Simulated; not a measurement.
A set of 12 reactions (ligand exchange), with CCSD(T)/CBS values in kJ/mol:

```
                                                                      reaction      ΔE
                              `[GaH2][GaH2]` + `PP` → `P[PH][GaH2]` + `[GaH3]`   -12.6
  `[SiH3][AsH2]` + `[OH][Al]([Cl])[Cl]` → `[SiH3][O][Al]([Cl])[Cl]` + `[AsH3]`   -77.0
                                        `FB[AsH2]` + CH₃SH → `CS[AsH2]` + `BF`    -2.3
                  `NC([SiH3])S` + `O[SiH2][SeH]` → `O[SiH2][Se][SiH3]` + `NCS`   -71.8
                        `[GeH3][S][GeH3]` + `BS` → `B[S][GeH3]` + `[SH][GeH3]`    11.6
              `[OH][GaH][Br]` + `OC(F)[SiH3]` → `FC([SiH3])[O][GaH][Br]` + H₂O    -4.5
`N=CC[SiH2][SiH3]` + `C[CH2][AlH][OH]` → `C[CH2][AlH][O][SiH3]` + `N=CC[SiH3]`  -108.1
                                         `P[SiH2]Cl` + H₂S → `PS` + `[SiH3]Cl`    18.4
                         `BO[SiH2]B` + `OCO[SiH3]` → `BOCO[SiH3]` + `B[SiH2]O`    -6.2
                               `C=NB(N)O` + `O[SiH3]` → `NB(O)O[SiH3]` + `C=N`   -71.6
           `[AlH2][S][AlH2]` + `C[SiH2]N` → `C[SiH2][NH][AlH2]` + `[AlH2][SH]`    14.1
              `[SiH3]C=[Se]` + `C[S][Sn][OH]` → `C[S][Sn][O][SiH3]` + `C=[Se]`  -106.6
```

Computed with an electronic-structure code on PBE0-D4/def2-TZVP structures; ΔE is electronic, products minus reactants. CBS: MP2 limit from def2 TZ/QZ plus the TZ coupled-cluster correction, frozen cores. This one scheme is used for every species. Functionals use def2-TZVPP. B3LYP here is the variant with VWN-RPA as its local correlation; programs differ in this. Elements past krypton have def2 core potentials. For As, Br, Ga, Ge, Se, Sn outer-core shells are correlated without core-valence functions, which leaves a few kJ/mol of doubt a bond. Scalar relativity is left out up to krypton. One conformer a species, not always the lowest. Close contacts that the SMILES don't draw, and that count in the energies: Ga···F 2.17 Å in `FC([SiH3])[O][GaH][Br]`.

(1) Give the mean, mean absolute and largest difference (level minus CCSD(T)/CBS, kJ/mol) for: r2SCAN-D4, PBE0-D4, ωB97X-V, ωB97M-V, PBE, r2SCAN, PBE0, B3LYP, HF/def2-TZVPP, MP2/def2-TZVPP, CCSD/def2-TZVPP, HF/def2-QZVPP, MP2/def2-QZVPP, SCS-MP2/def2-QZVPP. (Best estimate.)

The largest T1 diagnostic in the set is 0.016, for `C[S][Sn][OH]` (customary mark 0.02).

CCSD(T)/CBS is a level of theory with its own doubt, and the functionals carry their triple-zeta basis error, so these figures describe this set and don't rank the functionals.

## Answers

(1) The program gave:
```csv
level,mean,mean absolute,largest
r2SCAN-D4,1.4,2.5,6.1
PBE0-D4,4.5,5.2,16.8
ωB97X-V,0.8,1.6,5.0
ωB97M-V,0.3,1.9,3.8
PBE,8.2,8.8,24.6
r2SCAN,1.8,2.7,5.6
PBE0,5.6,6.3,14.9
B3LYP,1.8,5.6,18.3
HF/def2-TZVPP,-6.0,13.7,-34.4
MP2/def2-TZVPP,-1.8,2.4,-8.8
CCSD/def2-TZVPP,-0.6,3.6,7.8
HF/def2-QZVPP,-6.7,14.5,-37.1
MP2/def2-QZVPP,-1.9,2.7,-9.7
SCS-MP2/def2-QZVPP,-3.0,4.0,-13.7
```

Wall-clock times of runs on species here (3 to 14 atoms): PBE0-D4/def2-TZVPP single point (48 runs), 0.2 to 8 s each on 2 to 4 threads, plus one NVIDIA H100 GPU for 2 of the runs; wB97X-V/def2-TZVPP single point (48 runs), 0.45 to 12 s each on 2 to 4 threads, plus one NVIDIA H100 GPU for 2 of the runs; wB97M-V/def2-TZVPP single point (48 runs), 0.55 to 17 s each on 2 to 4 threads, plus one NVIDIA H100 GPU for 2 of the runs; PBE0-D4/def2-TZVP relaxation (47 runs), 0.6 to 97 s each on 2 to 4 threads, plus one NVIDIA H100 GPU for 3 of the runs; CCSD(T)/def2-QZVPP single point (13 runs), 1.4 s to 2.5 min each on 2 to 4 threads; PBE0-D4/def2-TZVP vibrational analysis (43 runs), 0.8 s to 3.3 min each on 2 to 4 threads, plus one NVIDIA H100 GPU for 2 of the runs. They ran on various AMD EPYC, Arm Neoverse and Intel Xeon processors (where recorded). Some hosts and some GPUs were shared, and the program was a development build.
